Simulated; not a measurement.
All-electron atom: Cf17+ in [Hg] 5f1 (the NIST ground configuration).

Calculated with a radial shooting solver on a logarithmic mesh with Libxc functionals: non-relativistic Kohn-Sham, LDA (Slater exchange, Perdew-Wang correlation), spin-unpolarised, spherical densities, point nucleus; relativity is left out, which matters for an element this heavy.

Energy parts (eV):
| part | energy |
|---|---|
| total | -808836.07 |
| kinetic | 808644.87 |
| electron-nucleus | -1890943.92 |
| Hartree | 285922.50 |
| exchange-correlation | -12459.53 |

Orbitals (lengths in bohr, moments of r in powers of bohr; <r^-3> diverges for s and p1/2):
orbital  occ.  eigenvalue (eV)      <r^2>       <r^4>  <r^-3>
1s          2        -114832.6  0.0003180   2.544e-07       -
2s          2        -20464.97   0.004859  0.00003938       -
2p          6        -19857.96   0.003560  0.00002430   34260
3s          2        -5524.521    0.02898    0.001240       -
3p          6        -5222.701    0.02634    0.001068    7868
3d         10        -4656.899    0.01980   0.0006719    1442
4s          2        -1690.228     0.1271     0.02276       -
4p          6        -1547.625     0.1265     0.02303    2104
4d         10        -1280.457     0.1233     0.02299   358.1
4f         14        -908.1700     0.1109     0.02102   95.97
5s          2        -622.2176     0.4929      0.3330       -
5p          6        -562.9417     0.5232      0.3795   575.3
5d         10        -456.4354     0.5976      0.5083   87.83
5f          1        -323.4075     0.7796      0.9091   18.41
6s          2        -305.4460      1.633       3.537       -

The highest occupied level is 6s at -305.45 eV. For comparison, the ionisation energy in NIST's Atomic Spectra Database is 334 eV (theoretical). In exact Kohn-Sham theory the highest level is minus the ionisation energy, but local and semilocal functionals leave it too shallow, through self-interaction and a potential that decays too fast; potentials with the right tail come closer. The electron density at the nucleus is 6.802e+05 e/bohr^3. Summed over all electrons, <r^2> = 18.39 bohr^2, which gives a Langevin (diamagnetic) susceptibility term of -14.6 x 10^-6 cm^3/mol. The density falls to 0.001 e/bohr^3 at r = 2.23 bohr. Virial ratio -V/T = 2.00024.

Beside tabulated values, note that spin-unpolarised runs miss the spin-polarisation part of the exchange energy of open shells.

Timing: the run behind this needed 0.13 s (wall time) on one thread (processor not recorded).
